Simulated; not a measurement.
Reactions of `[F][Sn]([F])([F])[SiH3]`.

Calculated with an electronic-structure code (gas phase, PBE0-D4/def2-TZVP geometries, no zero-point term in ΔE). CBS: MP2 limit from def2 TZ/QZ plus the TZ coupled-cluster correction, frozen cores. This one scheme is used for every species, atoms too. DFT in def2-TZVPP. B3LYP here is the variant with VWN-RPA as its local correlation; programs differ in this. Open shells (•) are unrestricted, without spin–orbit coupling. Spin–orbit coupling would lower the free atoms: a little for F. def2 core potentials past Kr. Bonds to Br, I, Sn are less sure, by a few kJ/mol each and by 10 to 20 or more in all where they break to atoms, as the def2 sets lack core-valence functions. Scalar relativity is left out up to krypton. Each species was taken in one conformer, which may not be the lowest.

| reaction | B3LYP-D4 (kJ/mol) | HF/CBS(def2) (kJ/mol) | B2PLYP (kJ/mol) | r2SCAN-D4 (kJ/mol) |
| --- | --- | --- | --- | --- |
| `[F][Sn]([F])([F])[SiH3]` + HI → `[F][Sn]([F])([F])[I]` + SiH₄ | -46 | -65 | -49 | -48 |
| `[F][Sn]([F])([F])[SiH3]` + HBr → `[F][Sn]([F])([F])[Br]` + SiH₄ | -31 | -56 | -35 | -34 |
| `[F][Sn]([F])([F])[SiH3]` + H₂ → `[F][SnH]([F])[F]` + SiH₄ | 31 | -2 | 24 | 32 |
| `[F][Sn]([F])([F])[SiH3]` + `C#C[SiH2]S` → `C#C[SiH2]S[SiH3]` + `[F][SnH]([F])[F]` | -11 | -18 | -11 | -16 |
| `[F][Sn]([F])([F])[SiH3]` + `C=CNC` → `C=CN(C)[SiH3]` + `[F][SnH]([F])[F]` | 1 | -11 | -2 | 1 |
| `[F][Sn]([F])([F])[SiH3]` → F• + `[F][Sn]([F])[SiH3]`• | 456 | 331 | 468 | 466 |
| `[F][Sn]([F])([F])[SiH3]` + `[OH][Al]([OH])[SH]` → `[OH][Al]([SH])[O][SiH3]` + `[F][SnH]([F])[F]` | -59 | -96 | -65 | -58 |
| `[F][Sn]([F])([F])[SiH3]` + `[CH3][AlH][OH]` → `[CH3][AlH][O][SiH3]` + `[F][SnH]([F])[F]` | -56 | -93 | -61 | -55 |
| `[F][Sn]([F])([F])[SiH3]` + `NB(O)O[SiH3]` → `NB(O[SiH3])O[SiH3]` + `[F][SnH]([F])[F]` | -39 | -63 | -39 | -36 |
| `[F][Sn]([F])([F])[SiH3]` + `O[SiH3]` → `[F][Sn]([F])([F])[O][SiH3]` + SiH₄ | 34 | 5 | 27 | 33 |

(1) Give the CCSD(T)/CBS values in the same order. (Estimate.)

Largest T1 diagnostic: 0.018, for `[F][Sn]([F])[SiH3]`•.

Answers

(1) The program gave: -53, -37, 30, -16, -7, 495, -61, -58, -39, 23 kJ/mol.

Wall-clock times of runs on species here (2 to 14 atoms): PBE0-D4/def2-TZVPP single point (21 runs), 0.05 to 6.5 s each on 2 to 8 threads, plus one NVIDIA H100 GPU for one of the runs; CCSD(T)/def2-TZVPP single point (21 runs), 0.1 s to 7 min each on 2 to 8 threads, plus one NVIDIA H100 GPU for 2 of the runs. They ran on various AMD EPYC, Arm Neoverse and Intel Xeon processors (where recorded). Some hosts and some GPUs were shared, so the times are rough. The program was a development build.
